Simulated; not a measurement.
Geometry optimisation of Cu(THT)F (C4H8CuFS).

```yaml
crystal:
  periodic: [false, false, false]
  atoms:
    - {symbol: Cu, position_ang: [-1.441070, -0.763440, -2.191260]}
    - {symbol: S, position_ang: [-1.391050, -0.720680, -0.001190]}
    - {symbol: C, position_ang: [-0.927060, 1.035970, 0.361780]}
    - {symbol: C, position_ang: [0.479930, 0.999670, 0.938470]}
    - {symbol: C, position_ang: [1.212340, -0.135760, 0.231170]}
    - {symbol: C, position_ang: [0.304200, -1.343860, 0.361820]}
    - {symbol: H, position_ang: [-1.662570, 1.430250, 1.059490]}
    - {symbol: H, position_ang: [-0.971820, 1.594760, -0.569610]}
    - {symbol: H, position_ang: [0.977390, 1.957390, 0.788290]}
    - {symbol: H, position_ang: [0.438850, 0.793710, 2.009310]}
    - {symbol: H, position_ang: [1.353790, 0.109850, -0.824060]}
    - {symbol: H, position_ang: [2.186340, -0.331360, 0.679270]}
    - {symbol: H, position_ang: [0.540200, -2.147880, -0.328930]}
    - {symbol: H, position_ang: [0.288270, -1.725670, 1.382670]}
    - {symbol: F, position_ang: [-1.387730, -0.752930, -3.897220]}
basis:
  gaussian: {orbitals: def2-SVP}
hamiltonian: {xc: pbe, dispersion: d4}
scf: {lower_state_search: "off"}
output: {orbitals: {seedname: orbitals}}
relax: {f_tol: 0.02, max_steps: 100}
```

```sh
$ dft run in.yaml --threads 4 --pin off --events-out ev --progress --plain --max-ram 4787MiB
```

It prints (some lines left out):

```
Functional definition: PBE
mean field -62437.97589649 eV, -2294.5532922159 hartree, gradient 7.0e-6 eV, S^2 0.000000; 0 other end points of the search recorded, 0 dependent functions left out
relax step   1: F+E_penalty+E_count = -62438.40625650 eV  Δ(F+E_penalty+E_count) = +0.000e0 eV  max|allowed force component| = 1.460e0 eV/Å  Δτ_max = 0.0000 Å  (22 SCF iters, accepted)
mean field -62438.06174425 eV, -2294.5564470628 hartree, gradient 2.4e-6 eV, S^2 0.000000; 0 other end points of the search recorded, 0 dependent functions left out
relax step   2: F+E_penalty+E_count = -62438.49059163 eV  Δ(F+E_penalty+E_count) = -8.434e-2 eV  max|allowed force component| = 8.234e-1 eV/Å  Δτ_max = 0.0317 Å  (23 SCF iters, accepted)
mean field -62438.08225103 eV, -2294.5572006731 hartree, gradient 2.1e-6 eV, S^2 0.000000; 0 other end points of the search recorded, 0 dependent functions left out
relax step   3: F+E_penalty+E_count = -62438.50979673 eV  Δ(F+E_penalty+E_count) = -1.921e-2 eV  max|allowed force component| = 1.150e-1 eV/Å  Δτ_max = 0.0232 Å  (23 SCF iters, accepted)
mean field -62438.08278668 eV, -2294.5572203580 hartree, gradient 2.0e-6 eV, S^2 0.000000; 0 other end points of the search recorded, 0 dependent functions left out
relax step   4: F+E_penalty+E_count = -62438.51059579 eV  Δ(F+E_penalty+E_count) = -7.991e-4 eV  max|allowed force component| = 4.190e-2 eV/Å  Δτ_max = 0.0150 Å  (23 SCF iters, accepted)
mean field -62438.08296920 eV, -2294.5572270655 hartree, gradient 2.0e-6 eV, S^2 0.000000; 0 other end points of the search recorded, 0 dependent functions left out
relax step   5: F+E_penalty+E_count = -62438.51090460 eV  Δ(F+E_penalty+E_count) = -3.088e-4 eV  max|allowed force component| = 2.971e-2 eV/Å  Δτ_max = 0.0116 Å  (23 SCF iters, accepted)
mean field -62438.08302774 eV, -2294.5572292169 hartree, gradient 1.9e-6 eV, S^2 0.000000; 0 other end points of the search recorded, 0 dependent functions left out
relax step   6: F+E_penalty+E_count = -62438.51104870 eV  Δ(F+E_penalty+E_count) = -1.441e-4 eV  max|allowed force component| = 9.934e-3 eV/Å  Δτ_max = 0.0121 Å  (23 SCF iters, accepted)
mean field -62438.08269918 eV, -2294.5572171424 hartree, gradient 2.4e-6 eV, S^2 0.000000; 0 other end points of the search recorded, 0 dependent functions left out
relax step   7: F+E_penalty+E_count = -62438.51140488 eV  Δ(F+E_penalty+E_count) = -3.562e-4 eV  max|allowed force component| = 1.731e-2 eV/Å  Δτ_max = 0.0457 Å  (22 SCF iters, accepted)
mean field -62438.08236584 eV, -2294.5572048923 hartree, gradient 2.1e-6 eV, S^2 0.000000; 0 other end points of the search recorded, 0 dependent functions left out
relax step   8: F+E_penalty+E_count = -62438.51157941 eV  Δ(F+E_penalty+E_count) = -1.745e-4 eV  max|allowed force component| = 1.488e-2 eV/Å  Δτ_max = 0.0396 Å  (22 SCF iters, accepted)
mean field -62438.08216025 eV, -2294.5571973370 hartree, gradient 1.8e-6 eV, S^2 0.000000; 0 other end points of the search recorded, 0 dependent functions left out
relax step   9: F+E_penalty+E_count = -62438.51163602 eV  Δ(F+E_penalty+E_count) = -5.662e-5 eV  max|allowed force component| = 4.823e-3 eV/Å  Δτ_max = 0.0201 Å  (23 SCF iters, accepted)
Total energy: -62438.51170272 eV, -2294.5729827318 hartree
Atom 0 at    -1.374409    -0.724277    -2.179124 Å, force     0.002098    -0.003373     0.003183 eV/Å
Atom 1 at    -1.413565    -0.740209    -0.030107 Å, force     0.000520     0.004823    -0.000968 eV/Å
Atom 2 at    -0.961309     1.036376     0.394882 Å, force    -0.003552    -0.000192    -0.001589 eV/Å
Atom 3 at     0.487706     1.013422     0.899889 Å, force     0.000987    -0.001271     0.002698 eV/Å
Atom 4 at     1.208891    -0.156241     0.217548 Å, force     0.003067     0.002488    -0.001203 eV/Å
Atom 5 at     0.293270    -1.364206     0.382289 Å, force    -0.002063    -0.000029    -0.001808 eV/Å
Atom 6 at    -1.684307     1.398899     1.150521 Å, force     0.002300    -0.000083    -0.002043 eV/Å
Atom 7 at    -1.084236     1.626238    -0.531975 Å, force     0.000005    -0.001551     0.003775 eV/Å
Atom 8 at     0.983963     1.985043     0.700290 Å, force    -0.002095    -0.002198    -0.000527 eV/Å
Atom 9 at     0.498667     0.861155     2.000036 Å, force    -0.000061     0.000300    -0.003892 eV/Å
Atom 10 at     1.348909     0.053157    -0.864965 Å, force    -0.000251    -0.000451     0.002250 eV/Å
Atom 11 at     2.208783    -0.345069     0.660433 Å, force    -0.000492    -0.000957     0.000398 eV/Å
Atom 12 at     0.514294    -2.207963    -0.297299 Å, force     0.000926     0.000823     0.000854 eV/Å
Atom 13 at     0.270740    -1.733452     1.428336 Å, force    -0.000493     0.000405    -0.001458 eV/Å
Atom 14 at    -1.297387    -0.702853    -3.930754 Å, force    -0.000898     0.001264     0.000329 eV/Å
Dipole moment:     0.457874     0.251562     1.420147 e Å
Checks for a lower state left out: stability, starts, cluster_reference, orbital_swaps, neighbouring_geometries, increment
```

Run time 18 s (4 threads of Arm Neoverse V1 on a shared host).

The relaxation made no stability test and no search for a lower SCF solution.
